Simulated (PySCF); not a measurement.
# A series of related compounds

GIAO PBE0/pcSseg-1 with x2c-TZVPall-2c (s decontracted) on the heavy atoms, X2C, PBE0-D3(BJ)/def2-SVP geometries, gas phase, PySCF. M is the heaviest atom of each compound, L the lightest kind of atom bonded to it; the spin change is spin–orbit less spin-free X2C; one conformer each, equivalent atoms averaged; a dash stands where the basis or a missing run makes a value unusable.

Known, with spin–orbit coupling:
| compound | M | σ(M), ppm | δ(M), ppm (reference) | L | σ(L), ppm | spin change at L, ppm | size of Vzz(M), au | ρ(M) less the first compound's, bohr⁻³ |
| --- | --- | --- | --- | --- | --- | --- | --- | --- |
| PtCp(CN)(PH3) | Pt | 8888 | -6502 (PtCl6(2-)) | C | 87.4 | +0.4 | 1.81 | – |

Problem. Fill in the table for: PtCpMe(PH3); PtCpH(PH3); PtCpCl(PH3).

Solution. 
```csv
compound,M,"σ(M), ppm","δ(M), ppm (reference)",L,"σ(L), ppm","spin change at L, ppm","size of Vzz(M), au","ρ(M) less the first compound's, bohr⁻³"
PtCpMe(PH3),Pt,8781,-6396 (PtCl6(2-)),C,85.1,-0.2,1.77,+1.6
PtCpH(PH3),Pt,9538,-7155 (PtCl6(2-)),H,53.90,+14.96,1.71,+2.6
PtCpCl(PH3),Pt,7245,-4856 (PtCl6(2-)),C,80.2,+1.1,2.46,-6.5
```

Run times: 8 timed runs behind this (inputs of 16 to 19 atoms) took 3.1 to 21 min of wall time each (median 8.2 min), on one thread of various Arm Neoverse and Intel Xeon processors. The hosts were shared, so the times are rough.
